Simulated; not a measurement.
Values are calculated unless marked as measured or tabulated.
Q: Ionisation of Bk+, [Rn] 5f9 7s1, to Bk2+, [Rn] 5f9, under several functionals. Dirac Kohn-Sham, spin-unpolarised, spherical densities, finite nucleus; open shells fill j = l - 1/2 first; a radial shooting solver on a logarithmic mesh with Libxc functionals. The NIST Atomic Spectra Database gives 11.9 eV (semi-empirical). Rank these functionals by the error of their Delta-SCF ionisation energy: SOGGA; HCTH/407; LDA (Slater exchange, Perdew-Wang correlation); B86b exchange with PBE correlation; PBE; exchange-only B88; OLYP.

A: From best to worst: OLYP 11.952 eV (+0.052); SOGGA 11.968 eV (+0.068); PBE 12.148 eV (+0.248); B86b exchange with PBE correlation 12.149 eV (+0.249); exchange-only B88 11.564 eV (-0.336); HCTH/407 12.275 eV (+0.375); LDA (Slater exchange, Perdew-Wang correlation) 12.409 eV (+0.509). Spin polarisation and multiplet splitting are left out, so open shells lie too high by an amount that depends on their filling.

Beside tabulated values, note that spin-unpolarised runs miss the spin-polarisation part of the exchange energy of open shells.

Run times: 14 timed runs behind this took 0.21 to 0.24 s of wall time each (median 0.23 s), on one thread (processor not recorded).
